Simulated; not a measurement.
Gas-phase electronic energies from the program, PBE0-D4/def2-TZVP geometries. CCSD(T)/CBS is the MP2 limit (def2-TZVPP, def2-QZVPP) plus CCSD(T) − MP2 in def2-TZVPP, frozen cores. Functionals use def2-TZVPP. B3LYP here is the variant with VWN-RPA as its local correlation; programs differ in this. One conformer a species, not always the lowest.

`[SiH3]N[SiH2]S` + `NC(O)=S` → `OC(=S)N[SiH3]` + `N[SiH2]S`  (ligand exchange at the Si–N bond)

```csv
level,ΔE (kcal/mol),difference from CCSD(T)/CBS
PBE-D4,0.7,0.1
r2SCAN-D4,1.1,0.5
B3LYP-D4,1.2,0.6
ωB97X-V,1.2,0.6
ωB97M-V,0.9,0.3
B2PLYP,1.2,0.6
PBE,0.9,0.3
r2SCAN,1.1,0.5
PBE0,1.2,0.6
HF/def2-TZVPP,2.7,2.1
MP2/def2-TZVPP,0.5,-0.1
SCS-MP2/def2-TZVPP,0.8,0.2
CCSD(T)/def2-TZVPP,0.7,0.1
HF/def2-QZVPP,2.7,2.1
HF/CBS(def2),2.7,2.1
CCSD/CBS(def2),0.9,0.3
CCSD(T)/CBS,0.6,0
```

Largest T1 diagnostic among the species: 0.016.

In def2-TZVPP, CCSD(T) changes the Hartree–Fock value by −2.0 kcal/mol (the triples alone add −0.4 kcal/mol) and MP2 changes it by −2.2 kcal/mol.

CCSD(T)/CBS has its own doubt, a few kJ/mol and more with outer-core shells, so smaller differences from it don't rank the levels.

Wall times of runs on species here (7 to 11 atoms): PBE-D4/def2-TZVPP single point (4 runs), 2.3 to 2.7 s each; CCSD(T)/def2-TZVPP single point (4 runs), 33 s to 2.2 min each. They ran on 2 to 4 threads of Arm Neoverse V1 or Arm Neoverse V2. The hosts were shared, and the program was a development build.
